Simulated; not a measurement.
Question: These are the eigenvalues of the occupied orbitals of an atom or ion with whole-number occupations (hartree). Method: non-relativistic Kohn-Sham, LDA (Slater exchange, Perdew-Wang correlation), spin-unpolarised, spherical densities, point nucleus; computed with a radial shooting solver on a logarithmic mesh with Libxc functionals.

| orbital | eigenvalue |
|---|---|
| 1s | -3371.186 |
| 2s | -649.5037 |
| 2p | -630.3188 |
| 3s | -222.2368 |
| 3p | -213.2473 |
| 3d | -196.6882 |
| 4s | -105.6088 |
| 4p | -101.5444 |
| 4d | -94.31123 |

Which element is it, and in what charge state? The configuration may be excited.

Answer: Z = 87, francium, charge +48: Fr48+ in [Kr] 4d3. The list shows which subshells hold electrons but not how many an open one holds; the 1s level, -3371.2 hartree, gives Z - s = 82.1 by -(Z - s)^2/2, which with screening narrows Z to a few neighbours, and the depths of the outer levels then fix element, charge and occupations together.

Timing: the calculation behind this took 0.11 s of wall time on one thread (processor not recorded).
